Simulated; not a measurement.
The astatine ion At+, configuration [Xe] 4f14 5d10 6s1 6p4 7p1 (not the ground configuration). Calculated with a radial shooting solver on a logarithmic mesh with Libxc functionals: scalar-relativistic Kohn-Sham, LDA (Slater exchange, Perdew-Zunger correlation), spin-polarised, spherical densities, finite nucleus; open shells are filled with parallel spins first (spin-orbit coupling, left out, can overturn this in heavy ions); Fermi nuclear charge, rms radius 5.5391 fm.

Normalised radial functions P(r) = r R(r), r in bohr:

r,6s down,6p down,7p up
0.0009719,0.0438,0.0012,0.0005
0.001349,0.0546,0.0021,0.0008
0.001873,0.0668,0.0035,0.0014
0.0026,0.0798,0.0059,0.0023
0.003609,0.0921,0.0100,0.0039
0.00501,0.1008,0.0167,0.0065
0.006955,0.1012,0.0273,0.0107
0.009655,0.0866,0.0434,0.0170
0.0134,0.0500,0.0659,0.0257
0.01861,-0.0115,0.0932,0.0364
0.02583,-0.0885,0.1176,0.0459
0.03585,-0.1487,0.1221,0.0477
0.04977,-0.1382,0.0819,0.0319
0.0691,-0.0179,-0.0163,-0.0064
0.09592,0.1590,-0.1348,-0.0526
0.1332,0.2107,-0.1651,-0.0643
0.1848,-0.0053,-0.0153,-0.0057
0.2566,-0.2864,0.2058,0.0804
0.3562,-0.1871,0.1984,0.0767
0.4945,0.2780,-0.1237,-0.0498
0.6919,0.4401,-0.3802,-0.1469
0.9605,-0.0773,-0.1558,-0.0503
1.333,-0.7190,0.3809,0.1603
1.851,-0.8463,0.7338,0.2496
2.57,-0.5191,0.6693,0.0747
3.567,-0.1769,0.3650,-0.2567
4.952,-0.0303,0.1155,-0.4775
6.874,-0.0022,0.0188,-0.4139
9.542,0.0000,0.0013,-0.1787
13.25,0.0000,0.0000,-0.0338
18.39,0.0000,0.0000,-0.0024

6s down (empty): eigenvalue -32.529 eV, 5 radial nodes at r = 0.0176, 0.0715, 0.184, 0.411, 0.927 bohr, <r> = 1.87 bohr, 90 % of the charge inside 2.68 bohr. 6p down: eigenvalue -18.150 eV, 4 radial nodes at r = 0.0661, 0.189, 0.444, 1.06 bohr, <r> = 2.36 bohr, 90 % of the charge inside 3.44 bohr. 7p up: eigenvalue -5.317 eV, 5 radial nodes at r = 0.0660, 0.189, 0.443, 1.04, 2.78 bohr, <r> = 5.89 bohr, 90 % of the charge inside 8.33 bohr.

The run behind this took 0.31 s on one thread (processor not recorded).
